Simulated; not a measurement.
Someone proposes this structure and relaxes it. Be3O3, start arrangement: ladder, atoms in the order Be-O-Be-O-Be-O.

```xyz
6

Be    -0.8398    -1.6796     0.0000
O      0.8398    -1.6796     0.0000
Be     0.8398     0.0000     0.0000
O     -0.8398     0.0000     0.0000
Be    -0.8398     1.6796     0.0000
O      0.8398     1.6796     0.0000
```
Charge 0, spin multiplicity 1.

The numbers are results of PBE0-D3(BJ)/def2-TZVP, restricted, not measurements.

After 8 energy evaluations the energy has fallen by 129.0 kcal/mol and the atoms rearrange to a planar six-membered ring of alternating Be and O (each Be bonded to 2 O, each O to 2 Be). Against the start: No longer counted as bonds: Be3–O4 (1.68 → 2.85 Å). Newly within the distance limit for a bond, though these are contacts across the ring between Be atoms bridged by O: Be1–Be3 (2.38 → 2.18 Å), Be1–Be5 (3.36 → 2.18 Å), Be3–Be5 (2.38 → 2.18 Å). The end point (D3h): minimum.

Final geometry:
Distances (Å): Be1–O2 1.452, Be1–Be3 2.180, Be1–O4 1.452, Be1–Be5 2.180, O2–Be3 1.452, Be3–Be5 2.180, Be3–O6 1.452, O4–Be5 1.452, Be5–O6 1.452; angles (°): O2–Be1–Be3 41.4, O2–Be1–O4 142.8, O2–Be1–Be5 101.4, Be3–Be1–O4 101.4, Be3–Be1–Be5 60.0, O4–Be1–Be5 41.4, Be1–O2–Be3 97.3, Be1–Be3–O2 41.4, Be1–Be3–Be5 60.0, Be1–Be3–O6 101.4, O2–Be3–Be5 101.4, O2–Be3–O6 142.7, Be5–Be3–O6 41.4, Be1–O4–Be5 97.2, Be1–Be5–Be3 60.0, Be1–Be5–O4 41.4, Be1–Be5–O6 101.4, Be3–Be5–O4 101.4, Be3–Be5–O6 41.4, O4–Be5–O6 142.8, Be3–O6–Be5 97.3.

The multiplicity was held at 1; other spin states were not compared, and one may lie lower. Bonds are judged by distance (1.2 times the sum of covalent radii, 1.32 for bridging hydrogen, 1.5 where pieces are held stiffly; atoms across a flat four-ring of two O, N, S or halogen bridges, and doubly bridged s-block atoms, are not joined).
